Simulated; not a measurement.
Program: an electronic-structure code.

Input file:

```yaml
crystal:
  periodic: [false, false, false]
  atoms:
    - { symbol: O, position_ang: [-0.968048, -0.165522, -0.796361] }
    - { symbol: S, position_ang: [-1.065898, 0.931473, 0.602188] }
    - { symbol: Zn, position_ang: [1.028963, 0.340682, 0.451136] }
    - { symbol: H, position_ang: [-1.451989, -0.961441, -0.523768] }
    - { symbol: H, position_ang: [2.456972, -0.145181, 0.266815] }
basis:
  gaussian: { orbitals: def2-SVP }
hamiltonian:
  xc: r2scan
  dispersion: d4
neb:
  order_check: false
  images: 5
  f_tol: 0.2
  max_iterations: 8
  final_atoms:
    - { symbol: O, position_ang: [-1.31437754, -0.56583377, -1.21228062] }
    - { symbol: S, position_ang: [1.12974211, 1.21714842, 1.27962142] }
    - { symbol: Zn, position_ang: [-0.21819511, 0.18299167, -0.04796998] }
    - { symbol: H, position_ang: [-1.79597279, -1.33390825, -0.88086724] }
    - { symbol: H, position_ang: [2.19880333, 0.49961293, 0.86150642] }
  initial_path:
    images:
      - { positions_ang: [[-0.968048, -0.165522, -0.796361], [-1.065898, 0.931473, 0.602188], [1.028963, 0.340682, 0.451136], [-1.451989, -0.961441, -0.523768], [2.456972, -0.145181, 0.266815]] }
      - { positions_ang: [[-0.91644929, -0.26614848, -0.73239291], [-0.7970894, 0.80590416, 0.63228405], [1.17443467, 0.13108724, 0.15420358], [-1.55946401, -0.79783167, -0.53609055], [2.09856802, 0.12699976, 0.48200581]] }
      - { positions_ang: [[-0.86485057, -0.36677496, -0.66842481], [-0.52828079, 0.68033531, 0.66238011], [1.31990634, -0.07850752, -0.14272883], [-1.66693901, -0.63422235, -0.5484131], [1.74016403, 0.39918051, 0.69719663]] }
      - { positions_ang: [[-0.81325186, -0.46740144, -0.60445672], [-0.25947219, 0.55476647, 0.69247616], [1.46537802, -0.28810228, -0.43966125], [-1.77441402, -0.47061302, -0.56073564], [1.38176005, 0.67136127, 0.91238744]] }
      - { positions_ang: [[-0.98029375, -0.50021221, -0.80706468], [0.20359924, 0.77556045, 0.88819125], [0.90418697, -0.13107096, -0.30909749], [-1.78160027, -0.7583781, -0.66744618], [1.65410781, 0.61411182, 0.8954271]] }
      - { positions_ang: [[-1.14733564, -0.53302299, -1.00967265], [0.66667068, 0.99635444, 1.08390634], [0.34299593, 0.02596036, -0.17853374], [-1.78878653, -1.04614318, -0.77415671], [1.92645557, 0.55686237, 0.87846676]] }
      - { positions_ang: [[-1.31437754, -0.56583377, -1.21228062], [1.12974211, 1.21714842, 1.27962142], [-0.21819511, 0.18299167, -0.04796998], [-1.79597279, -1.33390825, -0.88086724], [2.19880333, 0.49961293, 0.86150642]] }
  spring: -5.0
```

Launched with:

```bash
$ dft run input.yaml --threads 2 --pin off --max-ram 3072MiB --backend cpu --events-out ev --progress --plain --runs-dir out
```

Q: What happens when this is run?

A: The program refused the input.

```
Error: invalid value for `neb.spring`: must be finite and > 0; got -5 eV/Å²
```

The r2SCAN-D4/def2-SVP path search behind this (5 atoms in its input) lasted 0.02 s of wall time on 2 threads of Arm Neoverse V2. The host was shared, so the time is rough. The program was a development build.
